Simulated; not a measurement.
C₁₀H₈F₂Mn⁺, that is Mn(C5H4F)2 with one electron fewer. Charge 1, multiplicity 5. Geometry r2SCAN-D4/def2-SVP, that of the neutral sextet; atoms count from 1.

```xyz
21

Mn   -0.392   -0.305   -0.457
C     0.079    2.116   -0.022
F     1.302    2.595    0.227
C    -0.465    1.939   -1.315
C    -1.767    1.364   -1.130
C    -1.981    1.192    0.273
C    -0.818    1.649    0.966
H     0.007    2.223   -2.256
H    -2.501    1.185   -1.918
H    -2.895    0.820    0.740
H    -0.631    1.630    2.040
C     1.092   -1.205    1.353
F     1.167   -0.672    2.578
C     0.148   -2.179    0.959
C     0.387   -2.433   -0.433
C     1.467   -1.596   -0.858
C     1.898   -0.816    0.258
H    -0.589   -2.659    1.603
H    -0.103   -3.202   -1.034
H     1.919   -1.591   -1.851
H     2.677   -0.054    0.277
```

The charge 1 quintet is spin-contaminated (final ⟨S²⟩ up to 6.42, 6.00 for a pure state).

(1) Estimate the Mulliken populations from the PBE0/def2-TZVP orbitals of the program.

(2) Where does the spin sit?

(3) And the Mayer bond orders between heavy atoms (over 0.3)?

Results:

(1) 
| atom | charge (e) | spin (α − β) | d electrons |
| --- | --- | --- | --- |
| Mn1 | 0.52 | 4.50 | 5.40 |
| C2 | 0.30 | 0.00 | – |
| F3 | -0.14 | -0.01 | – |
| C4 | -0.18 | -0.18 | – |
| C5 | -0.21 | 0.05 | – |
| C6 | -0.13 | -0.16 | – |
| C7 | -0.19 | 0.03 | – |
| H8 | 0.20 | 0.01 | – |
| H9 | 0.20 | 0.00 | – |
| H10 | 0.19 | 0.01 | – |
| H11 | 0.19 | 0.00 | – |
| C12 | 0.30 | 0.02 | – |
| F13 | -0.15 | 0.00 | – |
| C14 | -0.18 | -0.19 | – |
| C15 | -0.21 | 0.06 | – |
| C16 | -0.13 | -0.15 | – |
| C17 | -0.19 | 0.01 | – |
| H18 | 0.20 | 0.01 | – |
| H19 | 0.20 | 0.00 | – |
| H20 | 0.19 | 0.01 | – |
| H21 | 0.19 | 0.00 | – |
Mulliken values depend strongly on the basis.

(2) Summed by element: Mn 4.50, C -0.52, F -0.01, H 0.03, of 4 unpaired in all. Largest on single atoms: Mn1 4.50, C14 -0.19, C4 -0.18.

(3) Mn1–C4 0.33 (2.40 Å); Mn1–C5 0.36 (2.27 Å); Mn1–C6 0.36 (2.30 Å); Mn1–C14 0.33 (2.41 Å); Mn1–C15 0.37 (2.27 Å); Mn1–C16 0.36 (2.30 Å); C2–F3 1.12 (1.34 Å); C2–C4 1.16 (1.41 Å); C2–C7 1.35 (1.41 Å); C4–C5 1.16 (1.43 Å); C5–C6 1.21 (1.43 Å); C6–C7 1.10 (1.43 Å); C12–F13 1.12 (1.34 Å); C12–C14 1.17 (1.41 Å); C12–C17 1.34 (1.41 Å); C14–C15 1.15 (1.43 Å); C15–C16 1.22 (1.43 Å); C16–C17 1.09 (1.43 Å).
